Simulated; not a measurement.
All-electron atom: the bohrium ion Bh3+ in [Rn] 5f14 6d3.75 7s0.25 (fractional occupations, a model configuration). Method: Dirac Kohn-Sham, LDA (Slater exchange, Perdew-Wang correlation), spin-unpolarised, spherical densities, point nucleus; open shells fill j = l - 1/2 first; computed with a radial shooting solver on a logarithmic mesh with Libxc functionals.

X-ray form factor f0, the Fourier transform of the density (f0(0) = 104):

| sin(theta)/lambda (1/angstrom) | f0 (electrons) |
|---|---|
| 0.05 | 103.050 |
| 0.1 | 100.385 |
| 0.15 | 96.469 |
| 0.2 | 91.843 |
| 0.25 | 86.959 |
| 0.3 | 82.122 |
| 0.4 | 73.189 |
| 0.5 | 65.553 |
| 0.6 | 59.172 |
| 0.8 | 49.383 |
| 1 | 42.354 |
| 1.25 | 35.917 |
| 1.5 | 30.918 |
| 2 | 23.090 |

The calculation behind this took 0.18 s (wall time) on one thread (processor not recorded).
